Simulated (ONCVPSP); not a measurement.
# Tc (Z = 43) ONCV: all-electron and pseudo phase curves

technetium (Tc), optimised norm-conserving Vanderbilt (ONCV), made with ONCVPSP 4.0.1 (PBEsol, fully relativistic). Core [Kr], reference 4d5 5s2. Waves: 5s: rc 2.45 bohr, ncon 4, nbas 7, qcut 2.6 1/bohr, 3 projectors, debl 2.9 Ha; p scattering state at 0.06 Ha: rc 2.45 bohr, ncon 4, nbas 9, qcut 3.8 1/bohr, 2 projectors, debl 2 Ha; 4d: rc 2.30 bohr, ncon 4, nbas 9, qcut 6.1 1/bohr, 2 projectors, debl 0.8 Ha. Local part: polynomial inside 1.85 bohr (lpopt 5, dvloc0 6.5 Ha). Core correction: Teter function, fcfact 2, rcfact 1.6.

Open shells are filled in proportion to 2j + 1.

In the p channel the program set the typed energies aside and used 0.050, 2.050 Ha (j = l + 1/2; the other j can differ).

The phase is arctan(r·R′/R) of the radial function R(r), unwrapped; energies in Ha, scanned from -2 to 5 Ha. A pole is an energy at which the radial function vanishes at the test radius. The pseudo phase is shifted by a multiple of π to meet the all-electron one at the reference energy, and phase errors are pseudo minus all-electron; the curves can meet again beyond the range given. Levels narrower than the energy grid can be missing from the lists of poles.

| channel | radius (bohr) | reference energy (Ha) | poles, all-electron | poles, pseudo | unbroken range about the reference energy with phases within 0.05 rad | phase error 1 Ha above the reference energy (rad) |
| --- | --- | --- | --- | --- | --- | --- |
| s | 2.49 | -0.19 | 1.43 | 1.42 | the whole range | -0.001 |
| p3/2 | 2.49 | 0.05 | -1.58, 2.13 | -0.43, 2.13 | -0.2 to 3.6 | +0.005 |
| p1/2 | 2.49 | 0.05 | -1.69, 2.03 | -0.26, 2.03 | -0.2 to 3.5 | +0.005 |
| d5/2 | 2.33 | -0.24 | 0.10, 3.94 | 0.10, 4.05 | the whole range | +0.000 |
| d3/2 | 2.33 | -0.25 | 0.08, 3.91 | 0.08, 4.02 | the whole range | +0.000 |

Note: ghosts flagged at negative energy: p3/2 at -12.1 eV, p1/2 at -7.5 eV; GHOST(+) flagged for s at 189.8 eV. A true bound ghost makes a file unfit for plane-wave use.

Phases in the d5/2 channel:

| E (Ha) | all-electron | pseudo |
| --- | --- | --- |
| -1.98 | 1.281 | 1.281 |
| -1.62 | 1.231 | 1.231 |
| -1.26 | 1.146 | 1.146 |
| -0.90 | 0.947 | 0.947 |
| -0.54 | 0.076 | 0.076 |
| -0.18 | -1.295 | -1.295 |
| 0.18 | -1.621 | -1.621 |
| 0.54 | -1.798 | -1.798 |
| 0.90 | -2.016 | -2.016 |
| 1.26 | -2.520 | -2.517 |
| 1.62 | -3.637 | -3.629 |
| 1.98 | -4.232 | -4.226 |
| 2.34 | -4.444 | -4.439 |
| 2.70 | -4.548 | -4.543 |
| 3.06 | -4.613 | -4.607 |
| 3.42 | -4.660 | -4.653 |
| 3.78 | -4.697 | -4.689 |
| 4.14 | -4.731 | -4.720 |
| 4.50 | -4.766 | -4.750 |
| 4.86 | -4.804 | -4.780 |

The ONCVPSP run behind this took 6.2 s on one thread (processor not recorded).
